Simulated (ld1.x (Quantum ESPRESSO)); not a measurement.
**Transferability test, TM potential for Re**

```json
{
  "Element": "Re (Z = 75)",
  "Generator": "ld1.x (Quantum ESPRESSO) 7.5",
  "Type": "norm-conserving Troullier–Martins (Kleinman–Bylander form)",
  "Functional": "PBE",
  "Relativity": "scalar-relativistic",
  "Frozen core": "[Kr] 4d10 4f14",
  "Valence charge": "15",
  "Reference configuration": "5s2 5p6 5d5 6s1.5 6p0.5",
  "Partial waves": "5p (bound): rc 1.05 bohr; 5d (bound): rc 1.85 bohr; 5f channel at 0.05 Ry: rc 2.70 bohr; 5s (bound): rc 1.60 bohr",
  "Local potential": "the s channel",
  "Core correction": "Bessel-smoothed model core inside 1.00 bohr"
}
```

Occupied shells without a wave of their own: 6p, 6s. They enter only through the test configuration that unscreens the potential, and ld1.x also counts them in the model core charge.

Energies are relative to the spin-unpolarised reference configuration 5s2 5p6 5d5 6s1.5 6p0.5; without spin polarisation the order of configurations can differ from experiment.

ld1.x takes every shell without a wave as core, so the model core holds the 6p, 6s electrons as well and exchange and correlation see them twice. This cancels in the reference configuration, but the file is broken for other ones, and its errors say nothing about a proper core correction.

```tsv
valence configuration	charge	ΔE all-electron (eV)	error AE − PS (meV)
5s2 5p6 5d5 6s2 6p0	0	-2.350	+738
5s2 5p6 5d5 6s1 6p0	+1	6.898	-1067
5s2 5p6 5d5 6s0 6p0	+2	23.220	-3858
5s2 5p6 5d3 6s0 6p0	+4	89.705	-6883
5s2 5p6 5d4 6s2 6p1	0	2.707	+942
5s2 5p6 5d6 6s0 6p0	+1	7.046	-2721
5s2 5p6 5d5.5 6s1.5 6p0	0	-1.968	-20
```

These tests converged, but a pseudo level misses the all-electron one widely, so the file describes the atom poorly there or has found another state: 5s2 5p6 5d5 6s2 6p0: 6s by 1.4 eV; 5s2 5p6 5d5 6s1 6p0: 6s by 2.3 eV; 5s2 5p6 5d5 6s0 6p0: empty 6s by 3.3 eV; 5s2 5p6 5d3 6s0 6p0: empty 6s by 5.3 eV (a node warning on the way); 5s2 5p6 5d4 6s2 6p1: 6s by 1.7 eV; 5s2 5p6 5d6 6s0 6p0: empty 6s by 2.5 eV; 5s2 5p6 5d5.5 6s1.5 6p0: 6s by 1.5 eV.

The potential misses its own reference levels by up to 1.6 eV, so it is not fit for use.

The calculation behind this needed 2.1 s (wall time) on one thread (processor not recorded).
